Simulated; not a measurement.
**CH2AlCuGe: where a starting geometry ends**

The starting geometry of this gas-phase singlet was optimised with GFN2-xTB.

```yaml
atoms:
  - { symbol: C, position_ang: [0.5053, 0.3138, 1.1862] }
  - { symbol: Al, position_ang: [-0.4941, 1.3692, -0.0506] }
  - { symbol: Cu, position_ang: [-1.1763, 0.3989, 2.2064] }
  - { symbol: Ge, position_ang: [1.1756, -0.6726, 2.5331] }
  - { symbol: H, position_ang: [-2.0411, 1.7294, 0.3745] }
  - { symbol: H, position_ang: [-0.2605, 2.0365, -1.4444] }
```

**Question.** Predict what becomes of its bonds when it is optimised with B3LYP-D3(BJ)/def2-SVP.

**Answer.** A new bond forms, giving a structure with H5 bridging Cu3 and Al2, given below by its coordinates. Contacts that close: Cu3–H5 (2.42 → 1.82 Å).

The energy falls by 0.16 eV over 10 steps:

```json
{"step": "1", "E − E(last) (eV)": "0.164"}
{"step": "2", "E − E(last) (eV)": "0.049"}
{"step": "3", "E − E(last) (eV)": "0.038"}
{"step": "4", "E − E(last) (eV)": "0.024"}
{"step": "5", "E − E(last) (eV)": "0.017"}
{"step": "6", "E − E(last) (eV)": "0.000"}
{"step": "7", "E − E(last) (eV)": "0.000"}
{"step": "8", "E − E(last) (eV)": "0.000"}
{"step": "9", "E − E(last) (eV)": "0.000"}
{"step": "10", "E − E(last) (eV)": "0.000"}
```

Final geometry (Å):

| atom | x (Å) | y (Å) | z (Å) |
| --- | --- | --- | --- |
| C | 0.5483 | 0.3280 | 1.1311 |
| Al | -0.4268 | 1.3648 | -0.0912 |
| Cu | -1.2319 | 0.5222 | 2.0229 |
| Ge | 1.0343 | -0.6338 | 2.5586 |
| H | -1.9391 | 1.5254 | 0.6744 |
| H | -0.2758 | 2.0685 | -1.4907 |

No frequencies were run, so the end isn't proven a minimum. Run with an electronic-structure code, 28 s on 2 threads of Arm Neoverse V2, with other jobs on the host.
